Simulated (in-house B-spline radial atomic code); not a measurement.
Whole-atom quantities along the 47-electron series, configuration [Kr] 4d10 4f1. Computed with an all-electron radial atomic-structure program (B-spline basis): non-relativistic Hartree-Fock, average of the configuration, point nuclei.

This level leaves out relativity, spin-orbit splitting included, which matters for heavy ions.

```
  ion   Z  E/Z² (Eh)  Σ<r²> (bohr²)  n(0)/Z³ (bohr⁻³)  Lamb diamagnetic shielding (ppm)  repulsion over attraction
Sm15+  62     -2.593         9.6943            0.7105                           6609.77                    0.13653
Eu16+  63    -2.6061         9.1395             0.711                           6737.86                    0.13495
Gd17+  64    -2.6188         8.6348           0.71149                           6865.92                    0.13339
Tb18+  65    -2.6313         8.1739           0.71197                           6993.94                    0.13185
Dy19+  66    -2.6434         7.7514           0.71244                           7121.92                    0.13034
Ho20+  67    -2.6553         7.3629            0.7129                           7249.88                    0.12885
Er21+  68    -2.6669         7.0045           0.71335                           7377.81                    0.12739
Tm22+  69          ?              ?                 ?                                 ?                          ?
Yb23+  70    -2.6892         6.3657           0.71421                           7633.59                    0.12454
Lu24+  71       -2.7         6.0802           0.71463                           7761.46                    0.12315
Hf25+  72    -2.7106         5.8142           0.71503                           7889.31                    0.12179
Ta26+  73    -2.7209          5.566           0.71543                           8017.14                    0.12045
 W27+  74     -2.731          5.334           0.71582                           8144.95                    0.11914
Re28+  75    -2.7409         5.1167            0.7162                           8272.75                    0.11785
Os29+  76          ?              ?                 ?                                 ?                          ?
Ir30+  77          ?              ?                 ?                                 ?                          ?
Pt31+  78    -2.7692         4.5412            0.7173                           8656.09                    0.11412
Au32+  79    -2.7783         4.3715           0.71765                           8783.84                    0.11292
Hg33+  80    -2.7872         4.2114           0.71799                           8911.59                    0.11175
Tl34+  81    -2.7958         4.0601           0.71833                           9039.33                     0.1106
Pb35+  82    -2.8043         3.9171           0.71865                           9167.06                    0.10946
Bi36+  83    -2.8126         3.7817           0.71898                           9294.79                    0.10835
Po37+  84    -2.8208         3.6533           0.71929                           9422.51                    0.10726
```

Q: Fill in the row of Tm22+.

A: E/Z² (Eh): -2.6782; Σ<r²> (bohr²): 6.6731; n(0)/Z³ (bohr⁻³): 0.71378; Lamb diamagnetic shielding (ppm): 7505.71; repulsion over attraction: 0.12595.

Q: Fill in the row of Os29+.

A: E/Z² (Eh): -2.7506; Σ<r²> (bohr²): 4.9129; n(0)/Z³ (bohr⁻³): 0.71658; Lamb diamagnetic shielding (ppm): 8400.54; repulsion over attraction: 0.11658.

Q: Fill in the row of Ir30+.

A: E/Z² (Eh): -2.76; Σ<r²> (bohr²): 4.7214; n(0)/Z³ (bohr⁻³): 0.71694; Lamb diamagnetic shielding (ppm): 8528.32; repulsion over attraction: 0.11534.

Q: With what power of Z does the column «Σ<r²> (bohr²)» change over this range?

A: A fit of the logarithm of its size against log Z from Z = 62 to 84 has slope -3.19. Unscreened non-relativistic hydrogenic orbitals would give -2.

Timing: 23 timed runs behind this took 0.05 to 0.1 s of wall time each (median 0.08 s), on one thread (processor not recorded).
